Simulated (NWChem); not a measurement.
# CH7GaS; SMILES of its parts S.[CH3][GaH2]

```xyz
10

Ga    -0.4623    -0.7213    -0.0001
H     -1.2805    -0.6553     1.3586
H     -1.2640    -0.6406    -1.3678
C      1.3958    -1.4471     0.0072
H      1.9604    -1.1417    -0.8804
H      1.3458    -2.5433     0.0028
H      1.9507    -1.1485     0.9031
S      0.0809     1.9412     0.0171
H      1.0016     1.9580     1.0040
H      1.0140     1.9679    -0.9578
```
Atoms are numbered in this order, from 1.

Level: B3LYP/6-31G* (spherical d) (NWChem), optimised geometry, unscaled harmonic frequencies. 

List the harmonic frequencies with IR intensities, and the thermochemistry.


| frequency (cm⁻¹) | IR intensity (km/mol) |
|---|---|
| 81 | 16.6 |
| 102 | 1.6 |
| 108 | 0.3 |
| 141 | 10.6 |
| 264 | 11.1 |
| 371 | 5.2 |
| 404 | 19.3 |
| 528 | 0.2 |
| 544 | 15.5 |
| 592 | 115.6 |
| 742 | 146.8 |
| 757 | 124.4 |
| 792 | 58.3 |
| 1249 | 2.3 |
| 1272 | 3.6 |
| 1498 | 1.5 |
| 1500 | 1.9 |
| 1879 | 300.9 |
| 1884 | 147.2 |
| 2690 | 1.1 |
| 2709 | 1.2 |
| 3041 | 13.1 |
| 3111 | 19.8 |
| 3127 | 22.3 |

zero-point energy: 42.0 kcal/mol
thermal correction to the enthalpy at 298.15 K (with zero-point energy): 47.4 kcal/mol
heat capacity Cv: 24.5 cal/(mol K)
entropy at 298.15 K and 1 atm (symmetry number 1): 86.1 cal/(mol K)
dipole moment: 3.31 D

Rigid rotor and harmonic oscillator; modes under 100 cm⁻¹ make the entropy uncertain.
